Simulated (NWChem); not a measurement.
|  | SMILES | formula | geometry optimised at |
|---|---|---|---|
| A | [SiH3][Te]S | SiH4TeS | PBE0/def2-SVP |
| B | OB(F)I | BHOIF | PBE0/def2-SVP |
| C | [NH]=[Zr]([NH2])[NH2] | ZrN3H5 | PBE0/def2-SVP |
| D | NB1CCC1 | C3H8BN | PBE-D3(BJ)/def2-SVP |

**Question.** Rank by dipole moment, lowest first, as NWChem gives it at M06-2X/def2-SVP; def2 core potentials past Kr. Flexible species stand in one conformer each, which need not be the lowest.

**Answer.** A (1.45 D), D (1.92 D), B (2.34 D), C (3.00 D)
